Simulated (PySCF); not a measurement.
C$_{2}$H$_{6}$SZn, triplet, at the geometry of the source list (a higher spin typed on purpose: for a closed-shell molecule this is an excited state); HF/3-21G run with PySCF.

This input is right and runs as meant.

Input for PySCF:
```python
from pyscf import gto, scf

mol = gto.Mole()
mol.atom = '''
Zn
C  1 2.052391
C  2 1.524980 1 114.232432
H  2 1.088202 3 109.372510 1 121.162805
H  2 1.088219 4 107.240343 3 -118.553716
H  3 1.087838 2 111.530534 4 -177.644816
H  3 1.087717 6 108.511188 2 123.247460
H  3 1.091465 7 107.814321 6 -116.537645
S  1 2.313553 4 156.656730 2 -178.920155
H  9 1.322742 1 93.138120 4 13.540538
'''
mol.basis = '3-21g'
mol.charge = 0
mol.spin = 2
mol.verbose = 4
mol.build()

mf = scf.UHF(mol)
mf.kernel()
```

It converges to -2243.20509 Eh.

Edit:
```diff
 mol.basis = '3-21g'
-mol.charge = 0
+mol.charge = 1
 mol.spin = 2
```

### Question
What happens when this is run?

### Answer
The charge was typed as 1. The program stops before any SCF cycle: `RuntimeError: Electron number 63 and spin 2 are not consistent`.

Edit:
```diff
 mf = scf.UHF(mol)
+mf.max_cycle = 3
 mf.kernel()
```

### Question
What happens when this is run?

### Answer
max_cycle is too small for the SCF. The run doesn't converge: `SCF not converged.`.

Edit:
```diff
 mf = scf.UHF(mol)
+mf.max_cycles = 200
+mf.conv_tol = 1e-2
 mf.kernel()
```

### Question
What happens when this is run?

### Answer
mf.max_cycles is no attribute (max_cycle is), and conv_tol is loose. The run ends without an error, but with the wrong result: -2243.20334 Eh against -2243.20509 Eh for the correct input (1.10 kcal/mol). Signs: <S^2> 2.01 in place of 2.02.

Edit:
```diff
 '''
-mol.basis = '3-21g'
+mol.basis = '3-12g'
 mol.charge = 0
```

### Question
What does the program do after this edit?

### Answer
The basis name is misspelt as 3-12g. The program stops before any SCF cycle: `pyscf.lib.exceptions.BasisNotFoundError: 3-12g`.
